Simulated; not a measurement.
CHNOSi, SMILES `N#C[Si]O` (charge 0, multiplicity 3).

Cartesian coordinates (Å):
```xyz
5

N      2.4616    -0.3164     0.1208
C      1.3798     0.0511    -0.0795
Si    -0.2592     0.6937    -0.4718
O     -1.5370     0.1498     0.3994
H     -2.0452    -0.5781     0.0311
```
Charge 0, spin multiplicity 3.

Q: Give the natural occupations of the active orbitals, the CASSCF energy and the corrected energy for frozen-core SC-NEVPT2@CASSCF(6e,6o)/cc-pVTZ // PBE0-D3(BJ)/def2-TZVP.

A: 
natural occupations: 1.94, 1.93, 1.00, 1.00, 0.07, 0.06
CASSCF energy: -456.8087 Ha
corrected energy: -457.3617 Ha
